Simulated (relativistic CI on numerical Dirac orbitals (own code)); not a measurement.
Radial parameters of At35+

Computed by Dirac-Coulomb-Breit CI, KLI orbitals optimised for each configuration, model QED, unscaled Slater integrals (own radial code, finite nucleus).

Slater integrals F^k, G^k are unscaled and averaged over j, outside the closed core [Ar] 3d10 4p6; ζ comes from projecting the Hamiltonian with its Breit term on Σ l·s of the shell.

- 4s²4d¹⁰4f⁴: F^2(4f,4f) = 300790, F^4(4f,4f) = 196510, F^6(4f,4f) = 143850, ζ(4f) = 19803 cm⁻¹; <r>(4f) = 0.3505, <r^2>(4f) = 0.1402 (bohr units).
- 4s²4d¹⁰4f³5s: F^2(4f,4f) = 303340, F^4(4f,4f) = 198280, F^6(4f,4f) = 145180, ζ(4f) = 20192, G^3(4f,5s) = 39696 cm⁻¹; <r>(4f) = 0.3479, <r^2>(4f) = 0.1382, <r>(5s) = 0.6308, <r^2>(5s) = 0.4439 (bohr units).
- 4s²4d¹⁰4f³5p: F^2(4f,4f) = 303500, F^4(4f,4f) = 198400, F^6(4f,4f) = 145270, ζ(4f) = 20232, F^2(4f,5p) = 122530, G^2(4f,5p) = 35262, G^4(4f,5p) = 34079, ζ(5p) = 326100 cm⁻¹; <r>(4f) = 0.3478, <r^2>(4f) = 0.1381, <r>(5p) = 0.6652, <r^2>(5p) = 0.4956 (bohr units).

Averages of the first 10 configurations, taken without configuration mixing, which lowers the lowest level and can move excited configurations by several eV; other configurations of the list can lie among them:

```
 Configuration  Parity  States  Average energy above the lowest level (eV)
    4s²4d¹⁰4f⁴    even    1001                                        29.1
  4s²4d¹⁰4f³5s     odd     728                                       277.9
  4s²4d¹⁰4f³5p    even    2184                                       379.0
 4s²4d¹⁰4f²5s²    even      91                                       540.2
4s²4d¹⁰4f²5s5p     odd    1092                                       637.8
  4s²4d¹⁰4f³5d     odd    3640                                       502.5
     4s4d¹⁰4f⁵     odd    4004                                       877.1
 4s²4d¹⁰4f²5p²    even    1365                                       742.4
4s²4d¹⁰4f²5s5d    even    1820                                       764.1
  4s²4d⁹4f³5s²     odd    3640                                       824.8
```

Timing: the calculation behind this took 1.5 s on one thread (processor not recorded).
